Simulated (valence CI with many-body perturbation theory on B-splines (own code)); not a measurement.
# Rg29+: calculated level list

Computed by valence CI with perturbative core correlation (CI+MBPT): four valence electrons over a frozen Dirac-Fock core [Xe] 4f14 5d10, a basis of 7 s, 7 p, 7 d, 7 f, 4 g, 2 h functions for each j, with the one-electron correlation potential Σ1 (screened to all orders), the two-electron term Σ2, the three-electron term Σ3, Breit, model QED; selected single and double excitations, second order for the rest, scaled by the run's own slope (own B-spline code, finite nucleus).

The last digits are not significant, and no measured levels were compared; by estimate large intervals hold to a few tenths of a per cent, small ones and those within an open d or f shell to about a per cent. The start configuration was taken from a lighter ion of the sequence.

Levels 136 to 180 of 197, with energies above the lowest level, (5f5/2^4) J=4. "Leading %" is the weight of the configuration and term that name the level; weights of strongly mixed levels are sums over their largest components and can fall short. In the jj column 3d3/2^4 stands for four electrons in 3d with j = 3/2. Lifetimes count E1, E2, E3, M1 and M2 decay at the calculated energies, and are blank where another channel may lead or the interval is too uncertain; long ones can be off by a factor of two.

| No. | Configuration | Term | J | E (eV) | Leading % | Lifetime | g | Leading jj |
| --- | --- | --- | --- | --- | --- | --- | --- | --- |
| 136 | 5f³6s | ¹I° | 6 | 27.218 | 64 | 6.00 μs | 1.010 | 5f5/2 5f7/2^2 6s (94 %) |
| 137 | 5f⁴ | ¹N | 10 | 27.223 | 51 | 183 μs | 1.046 | 5f5/2 5f7/2^3 (95 %) |
| 138 | 5f⁴ | ³H | 6 | 27.396 | 59 | 29.6 μs | 1.128 | 5f5/2^2 5f7/2^2 (49 %) |
| 139 | 5f⁴ | ¹G | 4 | 27.510 | 44 | 17.1 μs | 1.094 | 5f5/2 5f7/2^3 (72 %) |
| 140 | 5f³6s | ³F° | 3 | 27.547 | 40 | 3.19 μs | 1.138 | 5f5/2 5f7/2^2 6s (95 %) |
| 141 | 5f³6s | ³D° | 1 | 27.577 | 75 | 1.73 μs | 0.752 | 5f5/2 5f7/2^2 6s (94 %) |
| 142 | 5f³6s | ¹L° | 8 | 27.645 | 56 | 6.96 μs | 1.012 | 5f5/2 5f7/2^2 6s (95 %) |
| 143 | 5f⁴ | ³H | 4 | 27.771 | 28 | 6.93 μs | 1.058 | 5f5/2 5f7/2^3 (62 %) |
| 144 | 5f⁴ | ³F | 2 | 27.870 | 31 | 4.11 μs | 1.052 | 5f5/2^2 5f7/2^2 (46 %) |
| 145 | 5f⁴ | ³H | 5 | 27.946 | 40 | 12.2 μs | 1.115 | 5f5/2 5f7/2^3 (84 %) |
| 146 | 5f³6s | ³D° | 2 | 28.032 | 41 | 1.61 μs | 0.877 | 5f5/2 5f7/2^2 6s (94 %) |
| 147 | 5f⁴ | ³G | 3 | 28.094 | 50 | 8.19 μs | 0.910 | 5f5/2 5f7/2^3 (83 %) |
| 148 | 5f⁴ | ³H | 6 | 28.266 | 33 | 50.4 μs | 1.058 | 5f5/2 5f7/2^3 (86 %) |
| 149 | 5f⁴ | ¹D | 2 | 28.376 | 50 | 4.43 μs | 1.003 | 5f5/2 5f7/2^3 (77 %) |
| 150 | 5f²6s² | ³P | 1 | 28.384 | 84 | 2.38 μs | 1.424 | 5f5/2 5f7/2 6s^2 (84 %) |
| 151 | 5f⁴ | ³G | 5 | 28.431 | 51 | 6.82 μs | 1.097 | 5f5/2 5f7/2^3 (81 %) |
| 152 | 5f³6s | ³F° | 4 | 28.498 | 39 | 3.50 μs | 1.177 | 5f5/2 5f7/2^2 6s (67 %) |
| 153 | 5f⁴ | ³F | 3 | 28.975 | 38 | 11.8 μs | 1.137 | 5f5/2 5f7/2^3 (90 %) |
| 154 | 5f⁴ | ¹I | 6 | 29.028 | 40 | 5.50 μs | 1.059 | 5f5/2 5f7/2^3 (50 %) |
| 155 | 5f³6s | ³G° | 5 | 29.268 | 76 | 2.45 μs | 1.174 | 5f5/2 5f7/2^2 6s (80 %) |
| 156 | 5f⁴ | ¹G | 4 | 29.377 | 38 | 7.15 μs | 1.065 | 5f5/2 5f7/2^3 (54 %) |
| 157 | 5f³6s | ³G° | 3 | 29.520 | 34 | 1.49 μs | 1.049 | 5f5/2 5f7/2^2 6s (83 %) |
| 158 | 5f⁴ | ³K | 8 | 29.569 | 49 | 39.9 μs | 1.058 | 5f5/2 5f7/2^3 (96 %) |
| 159 | 5f³6s | ³G° | 4 | 30.013 | 43 | 2.61 μs | 1.107 | 5f5/2 5f7/2^2 6s (87 %) |
| 160 | 5f⁴ | ³I | 7 | 30.260 | 60 | 5.27 μs | 1.089 | 5f5/2 5f7/2^3 (97 %) |
| 161 | 5f³6s | ³K° | 8 | 30.414 | 53 | 7.42 μs | 1.125 | 5f7/2^3 6s (82 %) |
| 162 | 5f³6s | ¹G° | 4 | 30.806 | 57 | 1.59 μs | 1.088 | 5f5/2 5f7/2^2 6s (82 %) |
| 163 | 5f³6s | ¹F° | 3 | 31.184 | 40 | 1.18 μs | 0.978 | 5f5/2 5f7/2^2 6s (87 %) |
| 164 | 5f⁴ | ³P | 2 | 31.295 | 44 | 2.67 μs | 1.223 | 5f5/2 5f7/2^3 (53 %) |
| 165 | 5f⁴ | ³K | 8 | 31.458 | 48 | 44.5 μs | 1.096 | 5f7/2^4 (93 %) |
| 166 | 5f⁴ | ³H | 4 | 31.484 | 50 | 1.84 μs | 0.979 | 5f5/2 5f7/2^3 (45 %) |
| 167 | 5f⁴ | ¹F | 3 | 31.844 | 54 | 6.63 μs | 1.070 | 5f5/2 5f7/2^3 (92 %) |
| 168 | 5f⁴ | ³G | 5 | 31.909 | 44 | 2.63 μs | 1.084 | 5f5/2 5f7/2^3 (79 %) |
| 169 | 5f³6s | ³I° | 7 | 31.973 | 38 | 3.47 μs | 1.050 | 5f7/2^3 6s (94 %) |
| 170 | 5f³6s | ³G° | 5 | 32.020 | 50 | 4.34 μs | 1.168 | 5f7/2^3 6s (81 %) |
| 171 | 5f⁴ | ³D | 1 | 32.051 | 54 | 1.34 μs | 0.949 | 5f5/2 5f7/2^3 (84 %) |
| 172 | 5f⁴ | ³F | 2 | 32.495 | 48 | 9.08 μs | 0.981 | 5f5/2 5f7/2^3 (59 %) |
| 173 | 5f²6s² | ³H | 6 | 32.722 | 52 | 2.95 μs | 1.095 | 5f7/2^2 6s^2 (75 %) |
| 174 | 5f³6s | ³H° | 6 | 32.897 | 53 | 5.05 μs | 1.170 | 5f7/2^3 6s (91 %) |
| 175 | 5f²6s² | ³F | 4 | 32.972 | 49 | 5.44 μs | 1.124 | 5f7/2^2 6s^2 (74 %) |
| 176 | 5f⁴ | ³P | 0 | 33.125 | 61 | 1.96 μs |  | 5f5/2 5f7/2^3 (62 %) |
| 177 | 5f³6s | ¹G° | 4 | 33.246 | 35 | 2.52 μs | 1.048 | 5f7/2^3 6s (89 %) |
| 178 | 5f³6s | ³P° | 2 | 33.466 | 31 | 3.90 μs | 1.236 | 5f7/2^3 6s (91 %) |
| 179 | 5f³6s | ³D° | 3 | 33.586 | 52 | 1.86 μs | 1.217 | 5f5/2 5f7/2^2 6s (52 %) |
| 180 | 5f³6s | ³D° | 1 | 33.987 | 42 | 3.47 μs | 0.939 | 5f7/2^3 6s (97 %) |

Where two levels of one J and parity lie close, their mixing, g and order are uncertain.

Time and hardware: the run behind this took 3.7 min of wall time on one thread of Intel Xeon at 2.3 GHz. The host was shared, so the time is rough.
